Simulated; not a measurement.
Ir II, configuration [Kr] 4d10 4f14 5s2 5p5 5d8 6s1 (not the ground configuration). All-electron calculation, scalar-relativistic Kohn-Sham, PBE, spin-polarised, spherical densities, finite nucleus; open shells are filled with parallel spins first (spin-orbit coupling, left out, can overturn this in heavy ions); Fermi nuclear charge, rms radius 5.4032 fm. Program: a radial shooting solver on a logarithmic mesh with Libxc functionals.

Normalised radial functions P(r) = r R(r), r in bohr:

r	4f down	5p down	6s up
0.003453	0.0000	0.0164	0.0570
0.003988	0.0000	0.0207	0.0609
0.004642	0.0000	0.0265	0.0646
0.005404	0.0000	0.0337	0.0677
0.006291	0.0000	0.0427	0.0698
0.007324	0.0000	0.0539	0.0704
0.008527	0.0001	0.0676	0.0692
0.009926	0.0001	0.0842	0.0655
0.01156	0.0002	0.1040	0.0589
0.01335	0.0003	0.1258	0.0495
0.01554	0.0006	0.1517	0.0357
0.01809	0.0010	0.1802	0.0180
0.02106	0.0017	0.2100	-0.0035
0.02451	0.0029	0.2389	-0.0279
0.02854	0.0048	0.2637	-0.0535
0.03322	0.0081	0.2799	-0.0779
0.03867	0.0134	0.2822	-0.0976
0.04466	0.0214	0.2659	-0.1081
0.052	0.0345	0.2236	-0.1066
0.06053	0.0546	0.1516	-0.0886
0.07047	0.0849	0.0502	-0.0528
0.08204	0.1291	-0.0740	-0.0015
0.09551	0.1918	-0.2059	0.0582
0.1112	0.2774	-0.3217	0.1140
0.1294	0.3894	-0.3917	0.1502
0.1495	0.5210	-0.3891	0.1527
0.174	0.6840	-0.2953	0.1128
0.2026	0.8634	-0.1104	0.0318
0.2358	1.0448	0.1344	-0.0725
0.2746	1.2083	0.3798	-0.1689
0.3196	1.3321	0.5516	-0.2213
0.3721	1.3959	0.5835	-0.2025
0.4332	1.3878	0.4434	-0.1071
0.5003	1.3140	0.1670	0.0340
0.5824	1.1768	-0.2165	0.1942
0.678	0.9974	-0.6068	0.3145
0.7893	0.7982	-0.9159	0.3510
0.9189	0.6015	-1.0835	0.2831
1.07	0.4247	-1.0920	0.1193
1.245	0.2795	-0.9668	-0.1052
1.45	0.1704	-0.7618	-0.3412
1.674	0.0987	-0.5484	-0.5319
1.949	0.0508	-0.3475	-0.6653
2.269	0.0236	-0.1958	-0.7130
2.642	0.0097	-0.0971	-0.6775
3.075	0.0035	-0.0418	-0.5777
3.58	0.0011	-0.0153	-0.4439
4.168	0.0003	-0.0047	-0.3070
4.852	0.0001	-0.0012	-0.1895
5.604	0.0000	-0.0002	-0.1062
6.524	0.0000	0.0000	-0.0497
7.595	0.0000	0.0000	-0.0196
8.841	0.0000	0.0000	-0.0064

4f down: eigenvalue -72.786 eV, 0 radial nodes, <r> = 0.533 bohr, 90 % of the charge inside 0.863 bohr. 5p down: eigenvalue -63.400 eV, 3 radial nodes at r = 0.0751, 0.218, 0.536 bohr, <r> = 1.13 bohr, 90 % of the charge inside 1.64 bohr. 6s up: eigenvalue -14.427 eV, 5 radial nodes at r = 0.0206, 0.0824, 0.213, 0.484, 1.16 bohr, <r> = 2.64 bohr, 90 % of the charge inside 3.86 bohr.

Run time: the calculation behind this took 0.29 s of wall time on one thread (processor not recorded).
